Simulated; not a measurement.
Input (RI-MP2/def2-TZVPPD):
A basis named .json is the Basis Set Exchange file of that set.

Input:
```yaml
crystal:
  periodic: [false, false, false]
  atoms:
    - {symbol: N, position_ang: [-0.05786237, -0.03195295, -0.51104199]}
    - {symbol: N, position_ang: [-0.06063369, -0.00522076, 0.65553282]}
    - {symbol: H, position_ang: [0.82947243, 0.26021596, -1.01143575]}
basis:
  gaussian:
    orbitals: def2-TZVPPD.json
    fitting: {mean_field: def2-universal-jkfit, correlation: def2-TZVPPD-RIFIT.json}
magnetization: {spin_polarized: true, initial_magnetization: 1}
correlation: {method: mp2, electrons: outside_noble_gas}
```

Output:

```
Functional definition: HF
integrals: 0.01 GiB planned
172 factors; integrals over basis functions are off by at most 9.0e-1 eV
223 factors; integrals over basis functions are off by at most 6.6e-1 eV
mean field: 0.11 GiB planned
mean field evaluation 1: about -2977.9414 eV, gradient 1.2e1 eV
mean field evaluation 2: about -2978.6675 eV, gradient 4.5e0 eV
mean field evaluation 4: about -2978.8332 eV, gradient 1.3e0 eV
mean field evaluation 8: about -2978.8855 eV, gradient 3.3e-1 eV
mean field -2978.91071734 eV, -109.4729496842 hartree, gradient 3.0e-6 eV, S^2 0.854114; 0 other end points of the search recorded, 0 dependent functions left out
2 core orbitals not correlated
reference -2978.91071734 eV, -109.4729496842 hartree; 6, 5 occupied and 83, 84 virtual orbitals, 223 factors
second order -9.77567647 eV of doubles, -0.00000000 eV of singles
Total energy: -2988.68639381 eV, -109.8321991682 hartree
```

It need not be the lowest isomer of its formula.

The determinant is spin-contaminated: <S^2> is 0.85 against 0.75 for a pure state.
